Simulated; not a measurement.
Removal energies from the rutherfordium ion Rf3+, [Rn] 5f14 7s1, by Delta-SCF beside the eigenvalue of the level emptied. All-electron calculation, scalar-relativistic Kohn-Sham, BLYP, spin-polarised, spherical densities, finite nucleus; Fermi nuclear charge, rms radius of each element as measured or else 0.836 A^(1/3) + 0.57 fm. Program: a radial shooting solver on a logarithmic mesh with Libxc functionals. Open shells are filled with parallel spins first.

| removed from | final configuration | Delta-SCF (eV) | -eigenvalue (eV) |
|---|---|---|---|
| 7s | [Rn] 5f14 | 32.414 | 28.491 |
| 5f | [Rn] 5f13 7s1 | 54.580 | 45.630 |
| 6p | [Hg] 5f14 6p5 7s1 | 67.926 | 61.098 |
| 6s | [Xe] 4f14 5d10 5f14 6s1 6p6 7s1 | 113.26 | 105.38 |

Run times: 5 timed runs behind this took 0.45 to 0.48 s of wall time each (median 0.46 s), on one thread (processor not recorded).
